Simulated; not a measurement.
Coulomb parameter of the 6d shell of the seaborgium ion Sg+ in the model configuration [Rn] 5f14 6d4 7s1, as a second difference U = [E(n + 0.5) + E(n - 0.5) - 2 E(n)] / (0.5)^2 with all orbitals relaxed. "Bare": the charge of the atom changes with n. "Screened": the 7s shell takes up the change at fixed total charge, which measures U(6d,6d) + U(7s,7s) - 2 U(6d,7s). All-electron calculation, scalar-relativistic Kohn-Sham, LDA (Slater exchange, Perdew-Wang correlation), spin-unpolarised, spherical densities, finite nucleus; Fermi nuclear charge, rms radius 5.97 fm (estimated from 0.836 A^(1/3) + 0.57 fm). Program: a radial shooting solver on a logarithmic mesh with Libxc functionals.

| case | configuration | E - E(n) (eV) |
|---|---|---|
| start | [Rn] 5f14 6d4 7s1 | 0.000 |
| bare +0.5 | [Rn] 5f14 6d4.5 7s1 | -4.537 |
| bare -0.5 | [Rn] 5f14 6d3.5 7s1 | 6.698 |
| screened +0.5 | [Rn] 5f14 6d4.5 7s0.5 | 1.379 |
| screened -0.5 | [Rn] 5f14 6d3.5 7s1.5 | -1.297 |

U(bare) = 8.643 eV, U(screened by 7s) = 0.329 eV, against the Slater integral F0(6d,6d) = 11.199 eV with frozen orbitals.

Timing: 5 timed runs behind this needed 0.25 to 0.26 s of wall time each (median 0.25 s), on one thread (processor not recorded).
